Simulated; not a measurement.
Cu(AsMe3)Me (C4H12AsCu). Charge 0, multiplicity 3. Geometry PBE-D4/def2-SVP, that of the neutral singlet.

```xyz
18

Cu    0.781   -0.936    1.404
As   -0.189    0.227   -0.339
C    -2.027   -0.256   -0.841
C    -0.377    2.174   -0.141
C     0.692    0.135   -2.095
H    -2.382    0.367   -1.686
H    -2.691   -0.110    0.033
H    -2.055   -1.324   -1.129
H    -0.992    2.388    0.753
H     0.625    2.621    0.007
H    -0.854    2.617   -1.037
H     1.724    0.523   -2.002
H     0.742   -0.922   -2.418
H     0.136    0.729   -2.846
C     1.588   -1.904    2.853
H     2.561   -1.456    3.152
H     1.782   -2.964    2.579
H     0.935   -1.909    3.754
```

At PBE0-D4/def2-TZVP a singlet of charge 0 lies 4.19 eV below the triplet at the same geometry.

Q: Estimate the α-spin orbital energies around the gap (eV) with PBE-D4/def2-TZVP, r2SCAN-D4/def2-TZVP, PBE0-D4/def2-TZVP.

A: 
| orbital | PBE-D4/def2-TZVP | r2SCAN-D4/def2-TZVP | PBE0-D4/def2-TZVP |
| --- | --- | --- | --- |
| HOMO−5 | -7.19 | -7.57 | -10.05 |
| HOMO−4 | -7.11 | -7.55 | -8.94 |
| HOMO−3 | -7.08 | -7.50 | -8.86 |
| HOMO−2 | -6.87 | -7.25 | -8.54 |
| HOMO−1 | -6.55 | -6.71 | -7.56 |
| HOMO | -0.94 | -1.12 | -1.70 |
| LUMO | -0.78 | -0.62 | -0.06 |
| LUMO+1 | -0.73 | -0.35 | -0.05 |
| LUMO+2 | 0.36 | 0.92 | 1.10 |
| LUMO+3 | 1.03 | 1.62 | 1.92 |
| LUMO+4 | 1.54 | 1.97 | 2.37 |
| LUMO+5 | 1.62 | 2.16 | 2.39 |
| β HOMO | -6.19 | -6.32 | -7.17 |
| β LUMO | -5.69 | -5.30 | -4.17 |

Wall times with 18 atoms in the input: PBE-D4/def2-TZVP single point, 46 s; r2SCAN-D4/def2-TZVP single point, 62 s; PBE0-D4/def2-TZVP single point, 2.4 min. They ran on 4 threads of Arm Neoverse V1. Launch command: `dft run in.yaml --threads 4 --pin off --events-out ev --progress --plain --max-ram 4787MiB`. This isn't a like-for-like benchmark. The hosts were shared with other jobs. The program was a development build.
